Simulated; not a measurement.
Basis sets compared for cis-MoO2(S2COMe)2 (C4H6MoO4S4). The state is a singlet with charge 0. Geometry PBE-D4/def2-SVP. The program on 2 threads of AMD EPYC 7R13 on a shared host and a share (18 GiB) of an NVIDIA H100 80GB HBM3; times are rough, and most runs start from earlier orbitals.

```xyz
19

Mo   -0.5584   -1.4035    1.4795
O    -1.2874   -2.9402    1.5169
O    -0.5666   -0.7777    3.0655
S    -0.7072   -1.3265   -1.2420
C    -1.9603   -0.2430   -0.9298
O    -2.6503    0.2667   -1.9411
C    -3.7349    1.1697   -1.6745
S    -2.3037    0.1975    0.7194
H    -4.1700    1.4149   -2.6591
H    -4.4943    0.6845   -1.0276
H    -3.3634    2.0901   -1.1791
S     1.7066   -2.2856    1.0563
C     2.2823   -0.6724    0.7589
O     3.5831   -0.5847    0.5154
C     4.1438    0.7091    0.2428
S     1.2040    0.6232    0.7763
H     5.2206    0.5369    0.0697
H     3.6681    1.1548   -0.6547
H     3.9880    1.3861    1.1073
```

In the def2 sets Mo takes a core potential; there is no spin–orbit coupling. Single mean-field runs in def2-TZVP are fitted with def2-universal-jkfit. The restricted singlet is unstable towards broken spin symmetry in Hartree–Fock (as tested in another run); at PBE-D4/def2-SVP, PBE0-D4/def2-SVP, PBE0-D4/def2-TZVP this wasn't settled.

Binding counts from free atoms (Mo septet, O triplet, S triplet, C triplet, H doublet) in the same basis, without a counterpoise term.

```json
{"level": "PBE-D4/def2-SVP", "functions": "245", "energy (Eh)": "-2116.1358", "HOMO (eV)": "-6.10", "LUMO (eV)": "-3.52", "binding per atom (eV)": "4.55", "wall time": "8.5 s"}
{"level": "PBE0-D4/def2-SVP", "functions": "245", "energy (Eh)": "-2116.1671", "HOMO (eV)": "-7.28", "LUMO (eV)": "-2.92", "binding per atom (eV)": "4.28", "wall time": "8 s"}
```

Question: Estimate the rows for PBE-D4/def2-TZVP (with forces), PBE0-D4/def2-TZVP (with forces).

Answer: 
```tsv
level	functions	energy (Eh)	HOMO (eV)	LUMO (eV)	binding per atom (eV)	wall time
PBE-D4/def2-TZVP (with forces)	472	-2117.2358	-6.17	-3.56	4.49	4.9 s
PBE0-D4/def2-TZVP (with forces)	472	-2117.2642	-7.28	-2.88	4.24	4.6 s
```
